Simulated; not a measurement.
Values are calculated unless marked as measured or tabulated.
Task: Neutral hassium, 108 electrons, occupied as [Rn] 5f14 6d4.5 7s2 7p1.5 (fractional occupations, a model configuration). Code: a radial shooting solver on a logarithmic mesh with Libxc functionals. Model: scalar-relativistic Kohn-Sham, PBE, spin-unpolarised, spherical densities, point nucleus. Some entries of the table are withheld. Estimate them.

orbital,occ.,eigenvalue (eV),<1/r> (bohr^-1),r(max) (bohr)
1s,2,-175167.4,173.9,0.005744
2s,2,-35035.64,40.92,0.03662
2p,6,-26828.16,(1),0.03347
3s,2,-9287.528,14.66,0.1055
3p,6,(2),(3),0.1133
3d,10,-5683.368,10.55,0.09361
4s,2,-2595.992,6.402,0.2340
4p,6,-1885.438,5.268,0.2598
4d,10,-1349.741,4.726,0.2624
4f,14,-837.1121,(4),0.2220
5s,2,-647.8872,3.007,0.4692
5p,6,-414.9339,2.477,(5)
5d,10,-223.7954,2.103,0.5904
6s,2,-111.2132,1.328,0.9493
6p,6,-52.4457,1.015,1.158
5f,14,-48.5276,1.629,0.6696
7s,2,-10.7920,0.4847,2.265
6d,4.5,-9.2669,0.6607,(6)
7p,1.5,-2.6496,0.3005,3.349

Result: 
(1) 2p <1/r> (bohr^-1): 29.84
(2) 3p eigenvalue (eV): -7089.582
(3) 3p <1/r> (bohr^-1): 11.65
(4) 4f <1/r> (bohr^-1): 4.376
(5) 5p r(max) (bohr): 0.5348
(6) 6d r(max) (bohr): 1.561

Cost: the run behind this took 0.31 s (wall time) on one thread (processor not recorded).
